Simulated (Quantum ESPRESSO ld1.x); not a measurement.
The numbers below are computed, except where a source is named.
All-electron atom: Po44+ in [Kr] 4d4 (the NIST ground configuration). Level of theory: Dirac Kohn-Sham, BLYP, spin-unpolarised, spherical densities, point nucleus; open shells are shared between the two j in proportion to 2j + 1 (ld1.x of Quantum ESPRESSO 7.5).

Unscreened Slater integrals over Kohn-Sham orbitals (hartree). Large and small components are both included.

integral           value
F0(4d5/2,4d5/2)   2.5328
F2(4d5/2,4d5/2)   1.2873
F4(4d5/2,4d5/2)  0.87758
F0(4d5/2,4d3/2)   2.5571
F2(4d5/2,4d3/2)   1.2968
G2(4d5/2,4d3/2)   1.2880
G4(4d5/2,4d3/2)  0.87845
F0(4d5/2,4p3/2)   2.5083
F2(4d5/2,4p3/2)   1.2781
G1(4d5/2,4p3/2)   1.5687
G3(4d5/2,4p3/2)   1.0107
F0(4d5/2,4p1/2)   2.5965
G3(4d5/2,4p1/2)   1.0551
F0(4d5/2,4s1/2)   2.5812
G2(4d5/2,4s1/2)   1.2792
F0(4d3/2,4d3/2)   2.5825
F2(4d3/2,4d3/2)   1.3083
F0(4d3/2,4p3/2)   2.5314
F2(4d3/2,4p3/2)   1.2846
G1(4d3/2,4p3/2)   1.5547
G3(4d3/2,4p3/2)   1.0050
F0(4d3/2,4p1/2)   2.6233
G1(4d3/2,4p1/2)   1.6822
F0(4d3/2,4s1/2)   2.6070
G2(4d3/2,4s1/2)   1.2852
F0(4p3/2,4p3/2)   2.4926
F2(4p3/2,4p3/2)   1.2916
F0(4p3/2,4p1/2)   2.5763
G2(4p3/2,4p1/2)   1.2872
F0(4p3/2,4s1/2)   2.5617
G1(4p3/2,4s1/2)   1.7018
F0(4p1/2,4p1/2)   2.6743
F0(4p1/2,4s1/2)   2.6561
G1(4p1/2,4s1/2)   1.7670
F0(4s1/2,4s1/2)   2.6406

The run behind this took 1.4 s of wall time on one thread (processor not recorded).
